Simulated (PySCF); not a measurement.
## Ionisation energy of Pa⁶²⁺ by level of theory

Pa⁶²⁺ [Ar] 3d10 4s1 (2S) → Pa⁶³⁺ [Ar] 3d10 (1S), as a difference of total energies. Computed with PySCF 2.14 in an uncontracted even-tempered set (18 s from 9.8 bohr⁻², ratio 2.5; 14 p from 13 bohr⁻², ratio 2.5; 7 d from 23 bohr⁻², ratio 2.5; 4 f from 56 bohr⁻², ratio 2.7; 4 g from 84 bohr⁻², ratio 2.7), with scalar relativity by spin-free X2C-1e. Correlated levels: outer shells: [Ne] frozen; virtual orbitals above 40 to 60 times the deepest correlated orbital energy dropped. The calculations carry no spin-orbit coupling.

```csv
method,ionisation energy (eV)
UHF,4445.3
LDA,4454.9
PBE,4457.1
PBE0,4454.3
r2SCAN,4448.8
r2SCANh,4448.6
TPSSh,4453.0
MP2 (outer shells),4446.9
SCS-MP2 (outer shells),4446.6
```

Breit and QED terms and the two-electron picture change are absent.

For comparison: 4454 ± 5 eV (semi-empirical (NIST evaluation); NIST Atomic Spectra Database, ionization energies).
